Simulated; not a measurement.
Values are calculated unless marked as measured or tabulated.
All-electron atom: Db I in [Rn] 5f14 6d3 7s2 (the NIST ground configuration). Level of theory: scalar-relativistic Kohn-Sham, PBEsol, spin-polarised, spherical densities, point nucleus; open shells are filled with parallel spins first (spin-orbit coupling, left out, can overturn this in heavy ions) (a radial shooting solver on a logarithmic mesh with Libxc functionals).

Unscreened Slater integrals over Kohn-Sham orbitals (eV). They are taken over the spin-up orbitals. Empty in this configuration: 7p.

integral     value
F0(6d,6d)   9.8969
F2(6d,6d)   5.0029
F4(6d,6d)   3.2464
F0(6d,7s)   8.6963
G2(6d,7s)   3.5643
F0(6d,5f)   12.873
F2(6d,5f)   3.3892
F4(6d,5f)   1.6352
G1(6d,5f)   1.4310
G3(6d,5f)   1.1391
G5(6d,5f)  0.87659
F0(6d,6p)   12.129
F2(6d,6p)   5.3118
G1(6d,6p)   5.5852
G3(6d,6p)   3.4629
F0(6d,7p)   6.0554
F2(6d,7p)   2.1523
G1(6d,7p)   1.5717
G3(6d,7p)   1.0774
F0(7s,7s)   8.0188
F0(7s,5f)   10.271
G3(7s,5f)  0.44374
F0(7s,6p)   9.8675
G1(7s,6p)   1.0710
F0(7s,7p)   5.8721
G1(7s,7p)   2.7420
F0(5f,5f)   27.387
F2(5f,5f)   13.693
F4(5f,5f)   9.0054
F6(5f,5f)   6.6411
F0(5f,6p)   20.081
F2(5f,6p)   8.3135
G2(5f,6p)   4.7416
G4(5f,6p)   3.5972
F0(5f,7p)   6.5361
F2(5f,7p)  0.70594
G2(5f,7p)  0.16241
G4(5f,7p)  0.14336
F0(6p,6p)   17.265
F2(6p,6p)   9.4213
F0(6p,7p)   6.4007
F2(6p,7p)   1.1830
G0(6p,7p)  0.18346
G2(6p,7p)  0.24931
F0(7p,7p)   4.9181
F2(7p,7p)   2.5761

Derived for the open shells (J is the average intra-shell exchange parameter used in DFT+U). 6d: Racah B = F2/49 - 5 F4/441 = 0.06529 eV, C = 35 F4/441 = 0.2577 eV, C/B = 3.95, F4/F2 = 0.649, J = (F2 + F4)/14 = 0.5892 eV.

The calculation behind this needed 0.56 s of wall time on one thread (processor not recorded).
